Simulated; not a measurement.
Values are calculated unless marked as measured or tabulated.
Rn28+, 58 electrons, occupied as [Kr] 4d10 4f12. Level of theory: Dirac Kohn-Sham, AM05, spin-unpolarised, spherical densities, finite nucleus; open shells fill j = l - 1/2 first; Fermi nuclear charge, rms radius 5.6915 fm (a radial shooting solver on a logarithmic mesh with Libxc functionals).

Spin-orbit splittings of the eigenvalues, e(l+1/2) - e(l-1/2), with zeta = 2 splitting/(2l+1) and mean radii in bohr:

shell  occ.  splitting (eV)  zeta (eV)  <r> j=l-1/2  <r> j=l+1/2
2p        6            2749       1833      0.05103      0.06044
3p        6           624.0      416.0       0.1530       0.1700
3d       10           131.1      52.42       0.1471       0.1522
4p        6               ?          ?       0.3503       0.3827
4d       10           31.47      12.59       0.3792       0.3888
4f       12           8.163      2.332       0.3745       0.3788
5p        0           52.57      35.05       0.6895       0.7361

Estimate the 4p splitting.

Answer. 163.7 eV (zeta = 109.1 eV).

Timing: the calculation behind this needed 0.17 s on one thread (processor not recorded).
